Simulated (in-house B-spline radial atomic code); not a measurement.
Spin-orbit splittings of orbital energies (j = l + 1/2 less j = l - 1/2) and ratios of mean radii (lower j over upper j) along the 55-electron series, configuration [Kr] 4d10 4f9. Computed with a B-spline radial code for spherical atoms: Dirac-Hartree-Fock, average of the configuration, finite nuclei.

| ion | Z | splitting of 4p (eV) | radius ratio of 4p | splitting of 3d (eV) | radius ratio of 3d | splitting of 4f (eV) | radius ratio of 4f |
| --- | --- | --- | --- | --- | --- | --- | --- |
| Tm14+ | 69 | 49.304 | 0.94776 | 45.611 | 0.97897 | 1.5862 | 0.9916 |
| Yb15+ | 70 | 53.493 | 0.94652 | 48.929 | 0.97834 | 1.8101 | 0.99155 |
| Lu16+ | 71 | 57.978 | 0.94526 | 52.428 | 0.9777 | 2.0527 | 0.99149 |
| Hf17+ | 72 | 62.772 | 0.94396 | 56.115 | 0.97705 | 2.3148 | 0.9914 |
| Ta18+ | 73 | 67.893 | 0.94264 | 59.996 | 0.97639 | 2.5975 | 0.9913 |
| W19+ | 74 | 73.355 | 0.94128 | 64.079 | 0.97573 | 2.9017 | 0.99118 |
| Re20+ | 75 | 79.176 | 0.93989 | 68.372 | 0.97505 | 3.2285 | 0.99104 |
| Os21+ | 76 | 85.373 | 0.93846 | 72.881 | 0.97436 | 3.5789 | 0.9909 |
| Ir22+ | 77 | 91.966 | 0.937 | 77.614 | 0.97366 | 3.9538 | 0.99074 |
| Pt23+ | 78 | 98.974 | 0.93551 | 82.579 | 0.97296 | 4.3545 | 0.99057 |
| Au24+ | 79 | 106.42 | 0.93397 | 87.784 | 0.97224 | 4.782 | 0.9904 |
| Hg25+ | 80 | 114.32 | 0.9324 | 93.237 | 0.97151 | 5.2374 | 0.99021 |
| Tl26+ | 81 | 122.7 | 0.93078 | 98.946 | 0.97077 | 5.7218 | 0.99002 |
| Pb27+ | 82 | 131.58 | 0.92913 | 104.92 | 0.97003 | 6.2365 | 0.98982 |
| Bi28+ | 83 | 141 | 0.92743 | 111.17 | 0.96927 | 6.7826 | 0.98961 |
| Po29+ | 84 | 150.96 | 0.92569 | 117.69 | 0.9685 | 7.3614 | 0.98939 |
| At30+ | 85 | 161.51 | 0.92391 | 124.51 | 0.96772 | 7.9739 | 0.98917 |
| Rn31+ | 86 | 172.67 | 0.92209 | 131.63 | 0.96693 | 8.6216 | 0.98894 |

Task: With what power of Z does the column «splitting of 3d (eV)» change over this range?

Result: A fit of the logarithm of its size against log Z from Z = 69 to 86 has slope 4.81. An unscreened hydrogenic electron would give 4 at low Z; screening and relativity both raise the apparent power.

Cost: 18 timed runs behind this took 0.67 to 1.8 s of wall time each (median 0.98 s), on one thread (processor not recorded).
